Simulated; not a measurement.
```yaml
crystal:
  periodic: [true, true, true]
  atoms:
    - {symbol: N, position_ang: [-0.601483, -1.650497, 1.838912]}
    - {symbol: C, position_ang: [-0.240382, -0.885225, 1.096858]}
    - {symbol: C, position_ang: [0.381556, 0.084561, 0.085086]}
    - {symbol: Se, position_ang: [-1.003785, 0.303330, -1.337839]}
    - {symbol: H, position_ang: [1.323831, -0.226885, -0.295173]}
    - {symbol: H, position_ang: [0.452770, 1.098431, 0.569393]}
    - {symbol: H, position_ang: [-0.146676, 1.220321, -2.075259]}
basis:
  gaussian: {orbitals: "6-31G*"}
total_charge: -1
magnetization: {spin_polarized: true, initial_magnetization: 1}
hamiltonian: {xc: {name: PBE-QIDH}}
```

```sh
$ dft run in.yaml --threads 2 --pin off --events-out ev --progress --plain --max-ram 4352MiB
```

(1) How does the program answer? (Best estimate.)

## Answers

(1) The calculation gave: The input was rejected before any iteration.
```
Error: YAML parse error: error: line 2 column 3: crystal: missing field `lattice` (a structure is typed as `lattice` and `atoms`, a molecule's as `atoms` in Å alone, or read from a run's directory, `checkpoint`)
 --> <input>:2:3
1 | crystal:
2 |   periodic: [true, true, true]
3 |   atoms:
4 |     - {symbol: N, position_ang: [-0.601483, -1.650497, 1.838912]}
```
